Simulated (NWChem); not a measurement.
```csv
,SMILES,formula,geometry optimised at
A,[BeH][SiH3],BeSiH4,PBE0/def2-SVP
B,CO[Si](F)(F)Cl,CH3ClF2OSi,B3LYP/6-31G* (spherical d)
C,[OH][GeH]([Cl])[Cl],GeH2OCl2,PBE-D3(BJ)/def2-SVP
D,C[S][Be][F],CH3BeFS,PBE0/def2-SVP
```

Question: Rank by dipole moment, lowest first, as NWChem gives it at TPSS/def2-SVP. Flexible species stand in one conformer each, which need not be the lowest.

Answer: A (0.40 D), C (0.75 D), D (1.84 D), B (2.45 D)
